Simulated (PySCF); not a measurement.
B(NCMe)H3, C2H6BN.
Cartesian coordinates in Å at the PBE0-D3(BJ)/def2-SVP level; atoms count from 1:
```xyz
10
C2H6BN angstrom
B      0.0003    0.0052   -2.0851
N     -0.0006    0.0015   -0.5540
C     -0.0004   -0.0015    0.5966
C     -0.0003   -0.0051    2.0433
H     -1.0332   -0.0392    2.4195
H      0.4875    0.9051    2.4217
H      0.5448   -0.8840    2.4173
H      1.1779    0.0077   -2.4186
H     -0.5895    1.0247   -2.4178
H     -0.5866   -1.0143   -2.4228
```

Method used: TDDFT wB97X-D/def2-SVPD, vertical, gas phase, core orbitals frozen in the response in PySCF.

Ground-to-excited transition dipoles (e·a0, same axes as the geometry; the sign carries no meaning), for the states with f of 0.002 or more among the lowest 8:

```json
{"state": "S2", "E (hartree)": "0.2267", "μx": "0.004", "μy": "-0.311", "μz": "-0.001"}
{"state": "S3", "E (hartree)": "0.2267", "μx": "0.311", "μy": "0.004", "μz": "0.001"}
{"state": "S4", "E (hartree)": "0.2658", "μx": "0.002", "μy": "0.004", "μz": "-1.987"}
{"state": "S5", "E (hartree)": "0.2700", "μx": "0.327", "μy": "-0.054", "μz": "0.010"}
{"state": "S6", "E (hartree)": "0.2701", "μx": "-0.054", "μy": "-0.327", "μz": "0.001"}
{"state": "S7", "E (hartree)": "0.3126", "μx": "-0.122", "μy": "0.567", "μz": "0.001"}
{"state": "S8", "E (hartree)": "0.3126", "μx": "0.567", "μy": "0.122", "μz": "0.001"}
```

Question: What oscillator strength does each state have?

Answer: f = (2/3) ΔE |μ|² with ΔE in hartree (27.2114 eV).

| state | \|μ\|² (au) | \|μ\| (D) | f |
| --- | --- | --- | --- |
| S2 | 0.097 | 0.79 | 0.015 |
| S3 | 0.097 | 0.79 | 0.015 |
| S4 | 3.949 | 5.05 | 0.700 |
| S5 | 0.110 | 0.84 | 0.020 |
| S6 | 0.110 | 0.84 | 0.020 |
| S7 | 0.336 | 1.47 | 0.070 |
| S8 | 0.336 | 1.47 | 0.070 |

Question: What is the point group, and which symmetry does each of these states have?

Answer: C3v. From a totally symmetric ground state, an allowed state transforms like the component of the dipole operator along its μ. Polarised along the main axis, so A1: S4. Polarised across the main axis, so E: S2, S3, S5, S6, S7 and S8.

Question: How is the summed strength of these states shared among x, y and z?

Answer: (2/3) Σ ΔE μα² gives 0.104 for x, 0.104 for y and 0.700 for z, 0.909 in all.

Question: What peak molar absorption coefficient would the strongest computed level give as a lone Gaussian band 0.3 eV wide at half height?

Answer: ε(max) = 2.175×10⁸ f / FWHM, with the width in cm⁻¹. S4: 2.175×10⁸ × 0.6998 / 2420 ≈ 63000 L mol⁻¹ cm⁻¹.

S2/S3, S5/S6 and S7/S8 coincide within about 0.01 eV; within a degenerate level the directions of the single components are arbitrary.

Cost: the TDDFT wB97X-D/def2-SVPD run behind this (10 atoms in its input) needed 8.4 s of wall time on one thread (processor not recorded).
